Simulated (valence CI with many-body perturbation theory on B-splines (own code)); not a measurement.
**Level structure of Pa XLII**

Calculated by relativistic CI+MBPT: four valence electrons over a frozen Dirac-Fock core [Kr] 4d10, radial functions for each j: 7 s, 7 p, 7 d, 7 f, 4 g, 2 h, with the one-electron correlation potential Σ1 (screened to all orders), the two-electron term Σ2, the three-electron term Σ3, Breit, model QED; selected single and double excitations, second order for the rest, scaled by the run's own slope (own B-spline code, finite nucleus).

The last digits are not significant, and no measured levels were compared; by estimate large intervals hold to a few tenths of a per cent, small ones and those within an open d or f shell to about a per cent. Excitations out of the core, of the other parity, are not computed and may begin above about 241 eV (a cautious bound); beyond it only levels of the ground parity were kept, without lifetimes.

Levels 1 to 45 of 121, with energies above the lowest level, (4f5/2^4) J=4. "Leading %" is the weight of the configuration and term that name the level; weights of strongly mixed levels are sums over their largest components and can fall short. In the jj column 3d3/2^4 stands for four electrons in 3d with j = 3/2.

```
No.  Configuration  Term   J  E (eV)  Leading %  Second component      g               Leading jj
  1            4f⁴    ⁵I   4   0.000         50       35 % 4f⁴ ³H  0.736           4f5/2^4 (89 %)
  2            4f⁴    ³F   2   5.598         35       18 % 4f⁴ ³D  0.866           4f5/2^4 (97 %)
  3            4f⁴    ⁵I   5   9.867         76       20 % 4f⁴ ³H  0.931     4f5/2^3 4f7/2 (93 %)
  4            4f⁴    ⁵I   4  13.481         30       22 % 4f⁴ ³G  0.967     4f5/2^3 4f7/2 (87 %)
  5            4f⁴    ⁵I   6  14.148         45       36 % 4f⁴ ³K  0.985     4f5/2^3 4f7/2 (81 %)
  6            4f⁴    ⁵F   1  14.365         64       31 % 4f⁴ ³D  0.223     4f5/2^3 4f7/2 (97 %)
  7            4f⁴    ³K   7  15.490         37       32 % 4f⁴ ³L  1.002     4f5/2^3 4f7/2 (90 %)
  8            4f⁴    ³G   3  15.883         40       31 % 4f⁴ ⁵F  0.989     4f5/2^3 4f7/2 (97 %)
  9            4f⁴    ⁵G   2  16.242         43       15 % 4f⁴ ³F  0.748     4f5/2^3 4f7/2 (96 %)
 10            4f⁴    ³M   8  16.337         28       25 % 4f⁴ ³K  1.015     4f5/2^3 4f7/2 (94 %)
 11            4f⁴    ³P   0  16.453         55       36 % 4f⁴ ⁵D                  4f5/2^4 (93 %)
 12            4f⁴    ⁵G   3  16.866         43       26 % 4f⁴ ³F  1.038     4f5/2^3 4f7/2 (98 %)
 13            4f⁴    ³P   2  17.761         30       27 % 4f⁴ ⁵S  1.379     4f5/2^3 4f7/2 (90 %)
 14            4f⁴    ³G   5  19.829         27       20 % 4f⁴ ³I  1.081     4f5/2^3 4f7/2 (88 %)
 15            4f⁴    ⁵F   4  22.652         30       22 % 4f⁴ ³F  1.164     4f5/2^3 4f7/2 (74 %)
 16            4f⁴    ⁵I   6  23.248         47       40 % 4f⁴ ³K  0.978   4f5/2^2 4f7/2^2 (86 %)
 17            4f⁴    ⁵D   1  25.292         68       32 % 4f⁴ ³P  1.492     4f5/2^3 4f7/2 (95 %)
 18            4f⁴    ⁵I   7  25.294         53       38 % 4f⁴ ³L  1.043   4f5/2^2 4f7/2^2 (82 %)
 19            4f⁴    ⁵G   4  26.125         26       19 % 4f⁴ ³F  1.122     4f5/2^3 4f7/2 (70 %)
 20            4f⁴    ³M   8  26.614         40       36 % 4f⁴ ⁵I  1.068   4f5/2^2 4f7/2^2 (86 %)
 21            4f⁴    ³H   4  27.520         30       24 % 4f⁴ ⁵G  1.000   4f5/2^2 4f7/2^2 (91 %)
 22            4f⁴    ³H   6  27.679         35       21 % 4f⁴ ⁵G  1.098     4f5/2^3 4f7/2 (79 %)
 23            4f⁴    ⁵G   5  27.809         36       23 % 4f⁴ ³G  1.164   4f5/2^2 4f7/2^2 (53 %)
 24            4f⁴    ⁵F   2  27.884         29       18 % 4f⁴ ¹D  1.218   4f5/2^2 4f7/2^2 (76 %)
 25            4f⁴    ³G   3  28.352         34       28 % 4f⁴ ⁵G  0.994   4f5/2^2 4f7/2^2 (86 %)
 26            4f⁴    ³I   5  28.498         27       27 % 4f⁴ ⁵F  1.081   4f5/2^2 4f7/2^2 (74 %)
 27            4f⁴    ¹D   2  28.585         26       24 % 4f⁴ ⁵F  1.098   4f5/2^2 4f7/2^2 (82 %)
 28            4f⁴    ⁵D   3  28.977         28       25 % 4f⁴ ³F  1.167   4f5/2^2 4f7/2^2 (58 %)
 29            4f⁴    ³P   1  29.525         63       22 % 4f⁴ ⁵F  1.019   4f5/2^2 4f7/2^2 (96 %)
 30            4f⁴    ³M   9  30.410         70       30 % 4f⁴ ³L  1.035  4f5/2^2 4f7/2^2 (100 %)
 31            4f⁴    ³L   8  30.616         64       32 % 4f⁴ ¹L  1.009   4f5/2^2 4f7/2^2 (96 %)
 32            4f⁴    ⁵D   2  30.866         30       22 % 4f⁴ ¹D  1.240   4f5/2^2 4f7/2^2 (64 %)
 33            4f⁴    ³F   4  31.098         47       15 % 4f⁴ ⁵F  1.184   4f5/2^2 4f7/2^2 (91 %)
 34            4f⁴    ³P   0  31.391         92        8 % 4f⁴ ⁵D          4f5/2^2 4f7/2^2 (98 %)
 35            4f⁴    ³H   5  31.502         47       16 % 4f⁴ ⁵G  1.056   4f5/2^2 4f7/2^2 (83 %)
 36            4f⁴    ³F   2  32.016         40       24 % 4f⁴ ⁵G  0.780   4f5/2^2 4f7/2^2 (92 %)
 37            4f⁴    ³I   6  32.065         57       29 % 4f⁴ ³H  1.042   4f5/2^2 4f7/2^2 (94 %)
 38            4f⁴    ³I   7  33.259         46       31 % 4f⁴ ¹K  1.052   4f5/2^2 4f7/2^2 (93 %)
 39            4f⁴    ³F   3  33.794         38       35 % 4f⁴ ³D  1.115   4f5/2^2 4f7/2^2 (73 %)
 40            4f⁴    ³H   6  34.121         40       31 % 4f⁴ ¹I  1.057   4f5/2^2 4f7/2^2 (76 %)
 41            4f⁴    ³H   4  34.773         31       24 % 4f⁴ ³G  0.995   4f5/2^2 4f7/2^2 (61 %)
 42            4f⁴    ³M  10  34.953         57       43 % 4f⁴ ¹N  1.051   4f5/2^2 4f7/2^2 (92 %)
 43            4f⁴    ³H   4  35.898         39       23 % 4f⁴ ³F  1.095   4f5/2^2 4f7/2^2 (94 %)
 44            4f⁴    ³K   6  36.214         39       39 % 4f⁴ ⁵G  1.083   4f5/2^2 4f7/2^2 (83 %)
 45            4f⁴    ³H   5  37.302         57       21 % 4f⁴ ³G  1.058   4f5/2^2 4f7/2^2 (93 %)
```

Where two levels of one J and parity lie close, their mixing, g and order are uncertain.

The ionisation energy to 4f³ ⁴I°9/2 of the next ion comes out as 1904.9 eV (NIST: 1910 ± 100 eV (theoretical)). All 121 levels together are meant to be complete up to 240.600 eV.

The calculation behind this took 3.8 min (wall time) on one thread of Intel Xeon at 2.3 GHz. The host was shared with other jobs.
